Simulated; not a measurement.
Initial-state core-level shifts of neutral meitnerium when its valence configuration changes from [Rn] 5f14 6d7 7s2. Method: scalar-relativistic Kohn-Sham, PBE, spin-unpolarised, spherical densities, point nucleus; computed with a radial shooting solver on a logarithmic mesh with Libxc functionals. Shifts are changes of the shell-averaged eigenvalues in eV (positive: less bound).

valence                    4p       4f       5d       6p
5f14 6d7 7p2           -4.410   -4.410   -4.399   -4.403
5f14 6d8 7s1           +1.439   +1.439   +1.446   +1.283
5f14 6d7 7s1 7p1       -2.353   -2.353   -2.348   -2.359
5f12 6d7 7p4          -29.663  -29.848  -26.582  -16.908
5f14 6d6.5 7p2.5       -6.232   -6.231   -6.217   -6.097
5f13 6d7 7s2 7p1      -12.659  -12.748  -11.217   -6.536
5f12 6d7 7s2 7p2      -25.701  -25.886  -22.644  -13.063
5f13 6d8 7s2           -8.446   -8.535   -7.015   -2.552
5f13.5 6d6.5 7s2 7p1   -8.310   -8.353   -7.605   -5.177

Cost: 10 timed runs behind this took 0.21 to 0.23 s of wall time each (median 0.22 s), on one thread (processor not recorded).
